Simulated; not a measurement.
Correlation energies from several functionals, in hartree. Species: Bi [Hg] 6p3; Rg [Rn] 5f14 6d10 7s1; Cm3+ [Rn] 5f7; Re [Xe] 4f14 5d5 6s2. Calculated with a radial shooting solver on a logarithmic mesh with Libxc functionals: non-relativistic Kohn-Sham, PBE, spin-polarised, spherical densities, point nucleus. Every spin shell is full or empty, so the densities are truly spherical. Functionals are evaluated on that one density, not self-consistently.

\begin{tabular}{lrrrr}
functional & Bi & Rg & Cm3+ & Re \\ \hline
PW92 & -8.6277 & -12.087 & -10.023 & -7.6678 \\
PZ & -8.6340 & -12.103 & -10.026 & -7.6677 \\
Wigner & -4.4164 & -6.0209 & -4.9818 & -3.9486 \\
Chachiyo & -8.5332 & -11.967 & -9.9128 & -7.5774 \\
AM05 & -8.1365 & -11.469 & -9.4838 & -7.2157 \\
OP (B88) & -4.3855 & -6.1180 & -5.0635 & -3.8993 \\
TPSS & -5.0872 & -7.3429 & -5.9726 & -4.4725 \\
revTPSS & -5.1309 & -7.3933 & -6.0155 & -4.5136 \\
SCAN & -5.1222 & -7.4014 & -6.0261 & -4.5381 \\
r2SCAN & -5.1400 & -7.4001 & -6.0363 & -4.5552 \\
\end{tabular}

Timing: 4 timed runs behind this took 0.33 to 0.41 s of wall time each, on one thread (processor not recorded).
